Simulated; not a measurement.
Basis sets compared for cis-V(NCMe)2Br4 (C₄H₆Br₄N₂V). Total charge 0; doublet. Geometry PBE-D4/def2-SVP. The program on 2 threads of AMD EPYC 7R13 on a shared host and a share (18 GiB) of an NVIDIA H100 80GB HBM3; times are rough, and most runs start from earlier orbitals.

| atom | x (Å) | y (Å) | z (Å) |
| --- | --- | --- | --- |
| Br1 | 0.774 | -3.288 | 1.957 |
| Br2 | -2.493 | -2.057 | 2.185 |
| Br3 | -0.958 | -2.354 | -1.068 |
| Br4 | 0.269 | 0.200 | 2.737 |
| C5 | -2.153 | 1.133 | -0.066 |
| C6 | -2.991 | 2.222 | -0.527 |
| C7 | 2.340 | -0.555 | -0.382 |
| C8 | 3.621 | -0.260 | -0.993 |
| N9 | -1.498 | 0.248 | 0.317 |
| N10 | 1.319 | -0.813 | 0.119 |
| V11 | -0.463 | -1.443 | 1.118 |
| H12 | -4.019 | 2.096 | -0.129 |
| H13 | -3.038 | 2.232 | -1.634 |
| H14 | -2.591 | 3.194 | -0.175 |
| H15 | 4.361 | -1.032 | -0.702 |
| H16 | 3.990 | 0.730 | -0.658 |
| H17 | 3.529 | -0.254 | -2.098 |

Single mean-field runs in def2-TZVP are fitted with def2-universal-jkfit.

Binding counts from free atoms (Br doublet, C triplet, N quartet, V quartet, H doublet) in the same basis, without a counterpoise term.

| level | functions | energy (Eh) | HOMO (eV) | LUMO (eV) | binding per atom (eV) | wall time |
| --- | --- | --- | --- | --- | --- | --- |
| PBE-D4/def2-SVP | 273 | -11502.7454 | -4.63 | -4.38 | – | 18 s |
| PBE0-D4/def2-SVP | 273 | -11503.0925 | -6.71 | -3.85 | 4.06 | 16 s |

Q: Estimate the rows for PBE-D4/def2-TZVP (with forces), PBE0-D4/def2-TZVP.

A: 
| level | functions | energy (Eh) | HOMO (eV) | LUMO (eV) | binding per atom (eV) | wall time |
| --- | --- | --- | --- | --- | --- | --- |
| PBE-D4/def2-TZVP (with forces) | 459 | -11504.4129 | -4.81 | -4.55 | – | 22 s |
| PBE0-D4/def2-TZVP | 459 | -11504.7556 | -6.89 | -3.90 | – | 24 s |
